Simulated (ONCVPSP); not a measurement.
## krypton (Kr) ONCV: all-electron and pseudo phase curves

```json
{
  "Element": "krypton (Kr)",
  "Generator": "ONCVPSP 4.0.1",
  "Type": "optimised norm-conserving Vanderbilt (ONCV)",
  "Functional": "PBE",
  "Relativity": "scalar-relativistic",
  "Frozen core": "[Ar] 3d10",
  "Valence charge": "8",
  "Reference configuration": "4s2 4p3 (charge +3)",
  "Partial waves": "4s: rc 1.30 bohr, ncon 5, nbas 10, qcut 4.9 1/bohr, 1 projector; 4p: rc 1.55 bohr, ncon 4, nbas 7, qcut 5.5 1/bohr, 2 projectors, debl 1.7 Ha; d scattering state at 0.41 Ha: rc 1.15 bohr, ncon 3, nbas 7, qcut 7.7 1/bohr, 2 projectors, debl 0.4 Ha",
  "Local potential": "polynomial inside 0.80 bohr (lpopt 3, dvloc0 6 Ha)",
  "Core correction": "polynomial model core, fcfact 0.45"
}
```

The phase is arctan(r·R′/R) of the radial function R(r), unwrapped; energies in Ha, scanned from -4 to 5 Ha. A pole is an energy at which the radial function vanishes at the test radius. The pseudo phase is shifted by a multiple of π to meet the all-electron one at the reference energy, and phase errors are pseudo minus all-electron; the curves can meet again beyond the range given. Levels narrower than the energy grid can be missing from the lists of poles. Where the grid stepped over a known ghost or core level, its pole and its step of π were put in at the level’s energy.

```tsv
channel	radius (bohr)	reference energy (Ha)	poles, all-electron	poles, pseudo	unbroken range about the reference energy with phases within 0.05 rad	phase error 1 Ha above the reference energy (rad)
s	1.32	-2.17	2.67	-2.31, 2.80	above -2.3	+0.012
p	1.57	-1.59	1.17	1.16	below 3.8	-0.000
d	1.17	0.41	none	-3.03	above -2.3	-0.002
```

Note: ghosts flagged at negative energy: s at -62.8 eV, d at -80.1 eV (a further GHOST(-) flag falls on a real empty level of the atom); GHOST(+) flags only above 600 eV. A true bound ghost makes a file unfit for plane-wave use.

Phases in the s channel:

```json
{"E (Ha)": "-3.98", "all-electron": "0.571", "pseudo": "3.645"}
{"E (Ha)": "-3.50", "all-electron": "0.250", "pseudo": "3.319"}
{"E (Ha)": "-3.02", "all-electron": "-0.173", "pseudo": "2.914"}
{"E (Ha)": "-2.54", "all-electron": "-0.582", "pseudo": "2.534"}
{"E (Ha)": "-2.06", "all-electron": "-0.880", "pseudo": "-0.879"}
{"E (Ha)": "-1.58", "all-electron": "-1.077", "pseudo": "-1.067"}
{"E (Ha)": "-1.10", "all-electron": "-1.207", "pseudo": "-1.194"}
{"E (Ha)": "-0.62", "all-electron": "-1.298", "pseudo": "-1.285"}
{"E (Ha)": "-0.14", "all-electron": "-1.365", "pseudo": "-1.352"}
{"E (Ha)": "0.34", "all-electron": "-1.417", "pseudo": "-1.405"}
{"E (Ha)": "0.82", "all-electron": "-1.459", "pseudo": "-1.447"}
{"E (Ha)": "1.30", "all-electron": "-1.493", "pseudo": "-1.483"}
{"E (Ha)": "1.78", "all-electron": "-1.523", "pseudo": "-1.514"}
{"E (Ha)": "2.26", "all-electron": "-1.550", "pseudo": "-1.542"}
{"E (Ha)": "2.74", "all-electron": "-1.574", "pseudo": "-1.568"}
{"E (Ha)": "3.22", "all-electron": "-1.597", "pseudo": "-1.593"}
{"E (Ha)": "3.70", "all-electron": "-1.619", "pseudo": "-1.617"}
{"E (Ha)": "4.18", "all-electron": "-1.642", "pseudo": "-1.643"}
{"E (Ha)": "4.66", "all-electron": "-1.665", "pseudo": "-1.671"}
```

Run time: the ONCVPSP run behind this took 2.9 s on one thread (processor not recorded).
